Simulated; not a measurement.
`C#C[SiH](Cl)Cl` + dimethyl ether → `CO[SiH](Cl)Cl` + `C#CC`  (formal exchange of groups at the Si–C bond)

Computed with an electronic-structure code on PBE0-D4/def2-TZVP structures; ΔE is electronic, products minus reactants. CCSD(T)/CBS is the MP2 limit (def2-TZVPP, def2-QZVPP) plus CCSD(T) − MP2 in def2-TZVPP, frozen cores. This one scheme is used for every species. Functionals use def2-TZVPP. HSE06 is defined as in plane-wave codes. One conformer a species, not always the lowest.

CCSD(T)/CBS gives -141.7 kJ/mol.

Task: Another level gave -144.2 kJ/mol. Which?
A. RPA@PBE/def2-TZVPP
B. HSE06/def2-TZVPP
C. BLYP/def2-TZVPP
D. ωB97M-V/def2-TZVPP

Result: D. ωB97M-V -144.2, BLYP -134.9, HSE06 -140.0, RPA@PBE/def2-TZVPP -128.8 kJ/mol.

Task: What do rigid-rotor, harmonic-oscillator terms from PBE0-D4/def2-TZVP frequencies (298.15 K, 1 bar) make of the CCSD(T)/CBS value? (An estimate is asked.)

Result: the program gave: ΔZPE = -1.1 kJ/mol, ΔH = -141.9 kJ/mol, ΔS = 1 J/(mol·K), ΔG = -142.1 kJ/mol.

Largest T1 diagnostic among the species: 0.011.

Leaving LDA and LC-ωPBE aside and taking each functional with its dispersion term where it has one, the values, not all of them listed here, spread over 14.3 kJ/mol, from BHLYP-D4 to revPBE-D4. LDA lies −10.7 kJ/mol from PBE without D4. From r2SCAN to r2SCAN0 (25 % exact exchange), in def2-TZVPP and without D4, ΔE moves by −3.8 kJ/mol. In def2-TZVPP, CCSD(T) changes the Hartree–Fock value by +8.3 kJ/mol (the triples alone add +2.3 kJ/mol) and MP2 changes it by +4.0 kJ/mol.

CCSD(T)/CBS has its own doubt, a few kJ/mol and more with outer-core shells, so smaller differences from it don't rank the levels.

Wall times of runs on species here (7 to 9 atoms): LC-wPBE/def2-TZVPP single point (2 runs), 0.75 to 1.1 s each on 4 threads; PBE0-D4/def2-TZVPP single point (4 runs), 0.75 to 8 s each on 2 to 4 threads; PBE0-D4/def2-TZVP relaxation (4 runs), 4.9 to 54 s each on 2 to 4 threads; PBE0-D4/def2-TZVP vibrational analysis (4 runs), 21 s to 4.8 min each on 2 to 4 threads. The processor was Arm Neoverse V1 (where recorded). Some hosts were shared, and the program was a development build.
